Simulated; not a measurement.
Bonds to the group Y in Y-Sb(OH)2. Isolated molecules, 0 K electronic values unless said otherwise. Each species was relaxed from one start; no search for lower structures was made at this level. In the def2 sets, heavy atoms carry core potentials. Strings in code marks are SMILES.

The HOMO from two functionals at the same geometries (B3LYP-D3(BJ)/def2-SVP), both: PBE-D3(BJ)/def2-TZVP and PBE0-D3(BJ)/def2-TZVP.

| species | PBE-D3(BJ)/def2-TZVP (eV) | PBE0-D3(BJ)/def2-TZVP (eV) |
|---|---|---|
| Y = methyl (`[CH3][Sb]([OH])[OH]` (O–Sb–O–H torsion -90°, O–Sb–O–H torsion -51°)) | -6.21 | -7.36 |
| Y = isopropyl | -5.82 | -6.92 |
| Y = tert-butyl (`[OH][Sb]([OH])[C](C)(C)C`) | -5.70 | -6.77 |
| Y = 2,2,2-trifluoroethyl (`[OH][Sb]([OH])[CH2]C(F)(F)F`) | -6.58 | -7.89 |

Over these rows, drawn at random from the members with no instability flagged (it was tested for open shells, ions and some series alone), PBE minus PBE0-D3(BJ): mean +1.15 eV, from +1.07 eV to +1.30 eV.
